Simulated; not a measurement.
Harmonic frequencies (cm⁻¹) at PBE0-D4/def2-TZVP from the program: 69, 183, 186, 354, 433, 586, 598, 875, 907, 926, 939, 950, 964, 1014, 1136, 1165, 1487, 1598, 2215, 2218, 2220, 3077, 3150, 3676.

(1) Which molecule is it?
A. `B[SiH2]C=N`
B. `[SiH3]B1CN1`
C. `BN1C[SiH2]1`
D. `[SiH3]C1BN1`

Results:

(1) B.

Wall times of runs on species here: PBE0-D4/def2-TZVP vibrational analysis (4 runs), 1.9 to 2.4 min each. They ran on 2 threads of various AMD EPYC and Arm Neoverse processors. Shared hosts; development build.
